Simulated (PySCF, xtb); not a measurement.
In(F)3(HOMe) (CH₄F₃InO), SMILES CO.[F][In]([F])[F] (of its parts, which are bonded in the computed structure), neutral, multiplicity 1.

xtb with GFN2-xTB at its own geometry gives an orbital gap of 3.19 eV and a dipole moment of 5.56 D.

The structure is a stationary point at B3LYP-D3(BJ)/def2-SVP. The structure was generated by enumeration; whether it is a known compound was not checked. The def2 effective core potentials stand for the cores of In; spin–orbit coupling is left out.

**Question.** What does ωB97X/def2-TZVP (PySCF) give? (The exact figures need the calculation; the answer reports its results.)

**Answer.** gap 12.29 eV (levels -12.61 and -0.32 eV), dipole 4.31 D.
